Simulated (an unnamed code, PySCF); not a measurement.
Si(Cl)2(I)(Me) (CH3Cl2ISi), SMILES C[Si](Cl)(Cl)I. Atoms are numbered in the order given.

```xyz
8

C     -1.1986    -2.1403     0.0000
Si    -0.8652    -0.3120     0.0000
Cl    -1.7061     0.5607     1.6753
Cl    -1.7061     0.5607    -1.6753
I      1.5565     0.1152     0.0000
H     -0.7586    -2.6030     0.8962
H     -0.7586    -2.6030    -0.8962
H     -2.2857    -2.3164     0.0000
```

The structure is a stationary point at B3LYP-D3(BJ)/def2-SVP. The def2 effective core potentials stand for the cores of I; spin–orbit coupling is left out.

Two levels are set side by side: PBE-D3(BJ)/def2-SVP (unnamed code) and B3LYP-D3(BJ)/def2-SVP (unnamed code). Each level has its own optimised geometry; the coordinates shown are those of the second. Frequencies come from the Hessian of PySCF at each geometry. Differences are taken from unrounded values.

| quantity | B3LYP-D3(BJ) | PBE-D3(BJ) | PBE-D3(BJ) minus B3LYP-D3(BJ) |
|---|---|---|---|
| mean bond length (Å) | 1.679 | 1.685 | 0.006 |
| bond C1–Si2 (Å) | 1.859 | 1.865 | 0.007 |
| bond Si2–Cl3 (Å) | 2.068 | 2.074 | 0.006 |
| bond Si2–Cl4 (Å) | 2.068 | 2.074 | 0.006 |
| bond Si2–I5 (Å) | 2.459 | 2.460 | 0.001 |
| bond C1–H6 (Å) | 1.100 | 1.108 | 0.007 |
| bond C1–H7 (Å) | 1.100 | 1.108 | 0.007 |
| bond C1–H8 (Å) | 1.101 | 1.109 | 0.007 |
| highest harmonic wavenumber (cm⁻¹) | 3147 | 3099 | -48 |
| mean harmonic wavenumber (cm⁻¹) | 1013 | 988 | -25 |
| zero-point energy (kcal/mol) | 26.07 | 25.43 | -0.64 |

Exact exchange shortens and stiffens bonds; PBE has none. Differences between two approximate levels are no errors against the true value.
